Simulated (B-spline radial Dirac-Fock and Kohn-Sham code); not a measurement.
# Auger decay of the 3p3/2 hole in Th⁷⁺

System: the Th⁷⁺ ion in the configuration 1s2 2s2 2p6 3s2 3p6 3d10 4s2 4p6 4d10 4f14 5s2 5p6 5d10 6s2 6p3.

Input file task.json (cfg lists n, l and occupation; rrms is the nuclear radius in fm):

```json
{"items": [{
  "Z": 90,
  "q": 7,
  "cfg": [[1, 0, 2], [2, 0, 2], [2, 1, 6], [3, 0, 2], [3, 1, 6], [3, 2, 10], [4, 0, 2], [4, 1, 6], [4, 2, 10], [4, 3, 14], [5, 0, 2], [5, 1, 6], [5, 2, 10], [6, 0, 2], [6, 1, 3]],
  "A": 232,
  "rrms": 5.7848,
  "do": ["binding", "quiet", "decay"],
  "holes": ["K", "L1", "L2", "L3", "M1", "M2", "M3", "M4", "M5", "N1", "N2", "N3", "N4", "N5", "N6", "N7"]
}]}
```

Command: `python xray_run.py task.json out`

The computed values come from an atomic code on a B-spline grid: one-electron (LDA, Dirac) transition rates at Dirac-Fock energies. Kinetic energies are configuration averages from the vacuum level; the two-hole energies are estimated from single-hole states.

```csv
transition,kinetic energy (eV),width (meV),share (%)
M3-M4N6,75.69,198,1.9
M3-M4N7,83.55,285,2.8
M3-M5N6,232.3,2630,25.7
M3-M5N7,243.6,3210,31.4
M3-M4O3,253.6,131,1.3
M3-M5O1,299.8,287,2.8
M3-M5O2,–,298,2.9
M3-M5O3,412.4,326,3.2
M3-M5O4,510.1,106,1.0
M3-M5O5,517.8,158,1.5
M3-N3N3,1973.7,128,1.3
M3-N3N4,2228.5,193,1.9
M3-N3N5,2269.3,250,2.4
M3-N3N6,2601.9,187,1.8
M3-N3N7,2612.2,214,2.1
M3-N6N7,3239.2,220,2.1
```

A dash stands for an energy that rests on an unreliable hole state.

Coster-Kronig rates are the weakest part of this model and often come out 1.5 to 2.5 times too large. The listed channels hold 86 % of the non-radiative rate. Summed by principal shells, of 10.2 eV in all: MMN 61.8 %, MNN 18.0 %, MMO 14.2 %, MNO 3.9 %, MMP 1.6 %, MNP 0.3 %.
